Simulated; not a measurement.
Values are calculated unless marked as measured or tabulated.
Species: Es II. Configuration: [Rn] 5f10.5 6d0.5 7s1 (fractional occupations, a model configuration). Code: a radial shooting solver on a logarithmic mesh with Libxc functionals. Model: scalar-relativistic Kohn-Sham, PBE, spin-polarised, spherical densities, point nucleus; open shells are filled with parallel spins first (spin-orbit coupling, left out, can overturn this in heavy ions). Some entries of the table are withheld. Estimate them.

orbital,occ.,eigenvalue (hartree),r(max) (bohr),<r^2> (bohr^2)
1s up,1,-5122.311,0.007034,0.0002103
1s down,1,-5122.310,0.007034,0.0002103
2s up,1,-985.9309,0.04287,0.003113
2s down,1,-985.9299,0.04287,0.003113
2p up,3,-794.1552,0.03757,0.002917
2p down,3,-794.1543,0.03757,0.002917
3s up,1,-254.8575,0.1221,0.01999
3s down,1,-254.8399,0.1221,0.01999
3p up,3,-202.5869,0.1269,0.02219
3p down,3,-202.5682,0.1269,0.02219
3d up,5,-162.7128,0.1042,0.01861
3d down,5,-162.6979,0.1042,0.01861
4s up,1,-67.85482,0.2709,0.09081
4s down,1,-67.84335,0.2709,0.09082
4p up,3,-50.85782,0.2936,0.1086
4p down,3,-50.84837,0.2936,0.1086
4d up,5,-35.67098,0.2961,0.1175
4d down,5,-35.66033,0.2961,0.1174
4f up,7,-20.21697,0.2536,0.1117
4f down,7,-20.20000,0.2536,0.1117
5s up,1,-15.79056,0.5526,0.3727
5s down,1,-15.73755,0.5522,0.3718
5p up,3,-10.37413,0.6191,0.4817
5p down,3,-10.30633,0.6184,0.4804
5d up,5,-5.20783,0.6909,0.6515
5d down,5,-5.12889,0.6898,0.6502
6s up,1,-2.48804,1.158,1.797
6s down,1,-2.41512,1.160,1.810
6p up,3,-1.22909,1.410,(1)
6p down,3,-1.16983,1.416,(2)
5f up,7,-0.52620,(3),1.557
5f down,3.5,-0.44725,(4),1.600
7s up,1,-0.38234,2.991,13.14
7s down,0,-0.33376,3.015,13.19
6d up,0.5,-0.27586,2.166,9.662
6d down,0,-0.22730,2.171,9.754

Answer. 
(1) 6p up <r^2> (bohr^2): 2.928
(2) 6p down <r^2> (bohr^2): 2.954
(3) 5f up r(max) (bohr): 0.8445
(4) 5f down r(max) (bohr): 0.8437

The run behind this needed 0.38 s of wall time on one thread (processor not recorded).
